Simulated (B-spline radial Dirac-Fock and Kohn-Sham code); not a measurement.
1s emission of Md⁺

System: mendelevium as Md⁺, configuration [Rn] 5f13 7s1.

Calculated with a radial B-spline solver, using one-electron (LDA, Dirac) transition rates at Dirac-Fock energies.

| line | multipole | energy (eV) | rate (s⁻¹) | share (%) |
| --- | --- | --- | --- | --- |
| K-L1 | M1 | 117124.6 | 4.74e+14 | 0.237 |
| Kα2 | E1 | 118083.8 | 6.11e+16 | 30.5 |
| Kα1 | E1 | 124166.4 | 9.31e+16 | 46.6 |
| K-M1 | M1 | 138075.4 | 1.53e+14 | 0.0767 |
| Kβ3 | E1 | 138512.9 | 1.08e+16 | 5.38 |
| Kβ1 | E1 | 139959.4 | 2.17e+16 | 10.9 |
| Kβ5'' | E2 | 140630.3 | 4.67e+14 | 0.233 |
| Kβ5' | E2 | 140903.0 | 5.01e+14 | 0.251 |
| K-N1 | M1 | 143491.9 | 4.64e+13 | 0.0232 |
| Kβ2'' | E1 | 143695.6 | 2.76e+15 | 1.38 |
| Kβ2' | E1 | 144093.3 | 5.90e+15 | 2.95 |
| K-N4 | E2 | 144412.0 | 1.47e+14 | 0.0735 |
| K-N5 | E2 | 144482.3 | 1.59e+14 | 0.0795 |
| K-O2 | E1 | 145132.5 | 7.25e+14 | 0.363 |
| K-O3 | E1 | 145234.2 | 1.54e+15 | 0.771 |
| K-O4 | E2 | 145361.2 | 3.45e+13 | 0.0173 |
| K-O5 | E2 | 145376.4 | 3.69e+13 | 0.0184 |
| K-P2 | E1 | 145483.4 | 1.23e+14 | 0.0614 |
| K-P3 | E1 | 145499.8 | 2.24e+14 | 0.112 |

The listed lines hold 100.0 % of the radiative rate. The radiative width is 132 eV in the length form and 135 eV in the velocity form; the two differ because the transition energies are not eigenvalue differences of the potential that gave the orbitals. Kα2/Kα1 is 0.656 and Kβ/Kα is 0.294.
